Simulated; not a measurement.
Values are calculated unless marked as measured or tabulated.
U+, configuration [Rn] 5f3 7s2.

Level of theory: non-relativistic Kohn-Sham, r2SCAN, spin-unpolarised, spherical densities, point nucleus; meta-GGA in the generalised Kohn-Sham scheme; relativity is left out, which matters for an element this heavy (a radial shooting solver on a logarithmic mesh with Libxc functionals).

Energy parts (eV):
| part | energy |
|---|---|
| total | -698480.54 |
| kinetic | 698339.95 |
| electron-nucleus | -1656079.49 |
| Hartree | 271106.38 |
| exchange-correlation | -11847.37 |

Orbitals (lengths in bohr, moments of r in powers of bohr):
orbital  occ.  eigenvalue (eV)       <r^4>
1s          2        -100560.7   3.282e-07
2s          2        -17475.31  0.00005137
2p          6        -16900.02  0.00003186
3s          2        -4418.061    0.001652
3p          6        -4137.561    0.001435
3d         10        -3614.342   0.0009177
4s          2        -1126.285     0.03183
4p          6        -996.1100     0.03284
4d         10        -754.0126     0.03437
4f         14        -420.1415     0.03563
5s          2        -253.5018      0.5713
5p          6        -203.1130      0.6955
5d         10        -115.2615       1.162
6s          2         -44.9133       14.25
6p          6         -30.6722       23.07
5f          3         -17.6171       8.164
7s          2          -8.8129       548.4

The highest occupied level is 7s at -8.813 eV. The density falls to 0.001 e/bohr^3 at r = 5.33 bohr. Summed over all electrons, <r^2> = 94.94 bohr^2, which gives a Langevin (diamagnetic) susceptibility term of -75.2 x 10^-6 cm^3/mol.

The run behind this took 0.15 s on one thread (processor not recorded).
